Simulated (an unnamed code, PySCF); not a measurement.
C4H7FO. Atoms are numbered in the order given.

```xyz
13

C      1.9081     0.6790     0.0235
O      1.0500    -0.4503     0.0703
C     -0.2669    -0.1646    -0.1225
F     -0.5292     0.2512    -1.4056
C     -1.1030     0.4505     0.9516
C     -1.2831    -1.0168     0.5329
H      1.6394     1.4193     0.7990
H      2.9280     0.3163     0.2078
H      1.8688     1.1691    -0.9632
H     -1.8778     1.1599     0.6501
H     -0.6301     0.6480     1.9173
H     -0.9231    -1.7919     1.2136
H     -2.1722    -1.2676    -0.0505
```

Geometry optimised at B3LYP-D3(BJ)/def2-SVP. One conformer was computed; it need not be the lowest.

Vertical ionisation energy (IE) and electron affinity (EA) in eV. Rows of orbital energies are one-electron estimates. Where ΔSCF, EOM or ADC give a negative EA the extra electron is unbound and the value depends on the basis.

```
level                                                                  IE     EA
-------------------------------------------------------------------  ----  -----
−ε(HOMO), −ε(LUMO), r2SCAN/def2-TZVP (PySCF)                         6.51  -1.39
−ε(HOMO), −ε(LUMO), PBE/def2-TZVP (PySCF)                            6.25  -0.64
ΔSCF, PBE0/def2-SVPD (unnamed code), final states of multiplicity 2 and 2  9.97  -1.85
ΔSCF, PBE/def2-SVPD (unnamed code), final states of multiplicity 2 and 2   9.59  -1.66
```

**Question.** What vertical singlet–triplet gap does ΔSCF give with PBE0/def2-SVPD (unnamed code) and with PBE/def2-SVPD (unnamed code)? (The exact figures need the calculation; the answer reports its results.)

**Answer.** 7.50 and 6.90 eV (triplet above singlet where positive).
